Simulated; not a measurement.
The numbers below are computed, except where a source is named.
All-electron atom: As I in [Ar] 3d10 4s2 4p3. Level of theory: scalar-relativistic Kohn-Sham, r2SCAN, spin-polarised, spherical densities, finite nucleus; open shells are filled with parallel spins first; meta-GGA in the generalised Kohn-Sham scheme; Fermi nuclear charge, rms radius 4.0968 fm (a radial shooting solver on a logarithmic mesh with Libxc functionals).

Normalised radial functions P(r) = r R(r), r in bohr:

```
   r/bohr * 3p up, o 3d up (the largest magnitude, 1.36, reaches the edge; | marks zero, & curves that meet)
 0.002004                             &
 0.002631                             &
 0.003481                             &
 0.004569                             &
 0.005998                             &
 0.007872                             &
  0.01042                             o*
  0.01367                             o*
  0.01795                             o *
  0.02356                             o  *
  0.03092                             o    *
  0.04091                             o      *
   0.0537                             |o        *
  0.07048                             | o         *
  0.09251                             |  o          *
   0.1224                             |     o       *
   0.1607                             |        o*
   0.2109                             | *           o
   0.2768                    *        |                 o
   0.3634        *                    |                     o
   0.4808  *                          |                       o
    0.631   *                         |                     o
   0.8283           *                 |                 o
    1.087                   *         |           o
    1.439                         *   |      o
    1.888                            *|  o
    2.478                             *o
    3.253                             &
     4.27                             &
     5.65                             &
    7.416                             &
```

3p up: eigenvalue -136.91 eV, 1 radial node at r = 0.223 bohr, <r> = 0.617 bohr, 90 % of the charge inside 0.945 bohr. 3d up: eigenvalue -41.259 eV, 0 radial nodes, <r> = 0.680 bohr, 90 % of the charge inside 1.14 bohr.

The calculation behind this took 0.18 s of wall time on one thread (processor not recorded).
